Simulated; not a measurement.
Reaction (ligand exchange at the Si–C bond): `C[Si](C)(Cl)C#N` + H–F → `C[Si](F)(Cl)C#N` + CH₄

Gas-phase electronic energies from the program, PBE0-D4/def2-TZVP geometries. CCSD(T)/CBS is the MP2 limit (def2-TZVPP, def2-QZVPP) plus CCSD(T) − MP2 in def2-TZVPP, frozen cores. This one scheme is used for every species. Functionals use def2-TZVPP.

CCSD(T)/CBS gives -132.3 kJ/mol.

Question: Another level gave -143.5 kJ/mol. Which?
A. r2SCAN0-D4/def2-TZVPP
B. BHLYP-D4/def2-TZVPP
C. revPBE-D4/def2-TZVPP
D. PBE/def2-TZVPP

Answer: B. BHLYP-D4 -143.5, r2SCAN0-D4 -137.9, PBE -132.1, revPBE-D4 -124.3 kJ/mol.

Largest T1 diagnostic among the species: 0.012.

At CCSD(T), def2-SVP lies −3.2 kJ/mol from the extrapolated value and def2-TZVPP −2.0 kJ/mol. Leaving LDA and LC-ωPBE aside and taking each functional with its dispersion term where it has one, the values, not all of them listed here, spread over 24.3 kJ/mol, from B97M-V to revPBE-D4. LDA lies +4.5 kJ/mol from PBE without D4. The D4 term adds +7.4 kJ/mol with B3LYP and +4.3 kJ/mol with PBE0; it sums over pairs of atoms, weighted by their polarisabilities, and B3LYP, whose exchange is more repulsive, gets the larger term.

B3LYP here is the variant with VWN-RPA as its local correlation; programs differ in this.

CCSD(T)/CBS has its own doubt, a few kJ/mol and more with outer-core shells, so smaller differences from it don't rank the levels.

Wall-clock times of runs on species here (2 to 12 atoms): revPBE-D4/def2-TZVPP single point (4 runs), 0.15 to 3 s each on 2 to 4 threads; PBE0-D4/def2-TZVP vibrational analysis (4 runs), 1.2 s to 4.1 min each on 2 to 4 threads, plus one NVIDIA H100 GPU for one of the runs. They ran on AMD EPYC 7R13 or Arm Neoverse V2 (where recorded). Some hosts and some GPUs were shared with other jobs. The program was a development build.
